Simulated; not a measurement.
The structure below was handed to an optimiser as a first guess. [boron monoxide dimer]+ (intended: bonds O1–B2, B2–B3, B3–O4), bond B2-B3 stretched by 0.9 A.

```xyz
4

O     -2.4231    -0.0384    -0.3425
B     -1.2470    -0.0201    -0.1751
B      1.2469     0.0202     0.1752
O      2.4232     0.0384     0.3424
```
Charge +1, spin multiplicity 2.

The numbers are results of r2SCAN0/def2-TZVP, unrestricted, not measurements.

After 7 energy evaluations the energy has fallen by 75.4 kcal/mol and the intended bonds are there. Against the start: Newly counted as bonds: B2–B3 (2.52 → 1.63 Å). The end point (D∞h): minimum.

Final geometry:
Bonds (Å): O1–B2 1.233, B2–B3 1.626, B3–O4 1.233; angles (°): O1–B2–B3 179.9, B2–B3–O4 179.9.

This linear structure has bending modes that are not degenerate, as happens for one component of a Π or Δ state; one real determinant describes such a state only in part. <S²> is 0.86 against 0.75 for a pure state. The multiplicity was held at 2; other spin states were not compared, and one may lie lower. Bonds are judged by distance (1.2 times the sum of covalent radii, 1.32 for bridging hydrogen, 1.5 where pieces are held stiffly; atoms across a flat four-ring of two O, N, S or halogen bridges, and doubly bridged s-block atoms, are not joined).
